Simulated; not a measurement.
Results of a calculation; reference values are marked as such.
Mt I, configuration [Rn] 5f13 6d7 7s2 7p1 (a chosen configuration; the ground configuration is not known). Code: a radial shooting solver on a logarithmic mesh with Libxc functionals. Model: scalar-relativistic Kohn-Sham, SCAN, spin-polarised, spherical densities, finite nucleus; open shells are filled with parallel spins first (spin-orbit coupling, left out, can overturn this in heavy ions); meta-GGA in the generalised Kohn-Sham scheme; Fermi nuclear charge, rms radius 6.02 fm (estimated from 0.836 A^(1/3) + 0.57 fm).

Unscreened Slater integrals over Kohn-Sham orbitals (eV). They are taken over the spin-up orbitals.

integral     value
F0(7p,7p)   6.1904
F2(7p,7p)   3.2983
F0(7p,6d)   7.6819
F2(7p,6d)   2.5132
G1(7p,6d)   1.2990
G3(7p,6d)  0.97588
F0(7p,7s)   7.2629
G1(7p,7s)   3.5813
F0(7p,6p)   7.9523
F2(7p,6p)   1.6281
G0(7p,6p)  0.23430
G2(7p,6p)  0.32589
F0(6d,6d)   13.493
F2(6d,6d)   7.1150
F4(6d,6d)   4.7403
F0(6d,7s)   10.821
G2(6d,7s)   3.7156
F0(6d,6p)   15.668
F2(6d,6p)   7.6041
G1(6d,6p)   8.4595
G3(6d,6p)   5.3294
F0(7s,7s)   9.5250
F0(7s,6p)   11.675
G1(7s,6p)   1.2386
F0(6p,6p)   19.716
F2(6p,6p)   10.854

Derived for the open shells (J is the average intra-shell exchange parameter used in DFT+U). 6d: Racah B = F2/49 - 5 F4/441 = 0.09146 eV, C = 35 F4/441 = 0.3762 eV, C/B = 4.11, F4/F2 = 0.666, J = (F2 + F4)/14 = 0.8468 eV. 7p: J = F2/5 = 0.6597 eV.

Cost: the run behind this took 0.31 s (wall time) on one thread (processor not recorded).
